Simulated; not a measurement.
Results of a calculation; reference values are marked as such.
The berkelium anion Bk0.25-, 97.25 electrons, occupied as [Rn] 5f8.25 6d1 7s2 (fractional occupations, a model configuration).

Level of theory: scalar-relativistic Kohn-Sham, BLYP, spin-unpolarised, spherical densities, point nucleus (a radial shooting solver on a logarithmic mesh with Libxc functionals).

Energy parts (hartree):
total: -32078.7110
kinetic: 38750.7377
electron-nucleus: -82144.0419
Hartree: 11835.9206
exchange-correlation: -521.3275

Orbitals (lengths in bohr, moments of r in powers of bohr; r(max) is where P^2 peaks):
| orbital | occ. | eigenvalue (hartree) | <1/r> | <r> | r(max) |
|---|---|---|---|---|---|
| 1s | 2 | -4865.052 | 136.2 | 0.01257 | 0.007334 |
| 2s | 2 | -928.5743 | 32.08 | 0.05275 | 0.04435 |
| 2p | 6 | -754.9606 | 25.86 | 0.04999 | 0.03857 |
| 3s | 2 | -238.4150 | 11.75 | 0.1363 | 0.1260 |
| 3p | 6 | -190.8756 | 10.02 | 0.1419 | 0.1303 |
| 3d | 10 | -153.2568 | 9.236 | 0.1295 | 0.1068 |
| 4s | 2 | -62.62902 | 5.141 | 0.2935 | 0.2799 |
| 4p | 6 | -47.15333 | 4.448 | 0.3188 | 0.3021 |
| 4d | 10 | -32.84052 | 4.015 | 0.3298 | 0.3047 |
| 4f | 14 | -18.09119 | 3.677 | 0.3215 | 0.2619 |
| 5s | 2 | -14.26022 | 2.361 | 0.6003 | 0.5735 |
| 5p | 6 | -9.35243 | 2.015 | 0.6792 | 0.6406 |
| 5d | 10 | -4.53313 | 1.688 | 0.7879 | 0.7169 |
| 6s | 2 | -2.03960 | 1.005 | 1.319 | 1.206 |
| 6p | 6 | -0.88835 | 0.7771 | 1.665 | 1.459 |
| 5f | 8.25 | -0.17782 | 1.120 | 1.204 | 0.8918 |
| 7s | 2 | -0.11539 | 0.3205 | 3.914 | 3.236 |
| 6d | 1 | -0.00997 | 0.3753 | 3.685 | 2.306 |

The highest occupied level is 6d at -0.271 eV. Summed over all electrons, <r^2> = 105.7 bohr^2, which gives a Langevin (diamagnetic) susceptibility term of -83.7 x 10^-6 cm^3/mol. The density falls to 0.001 e/bohr^3 at r = 5.29 bohr.

Timing: the run behind this took 0.28 s of wall time on one thread (processor not recorded).
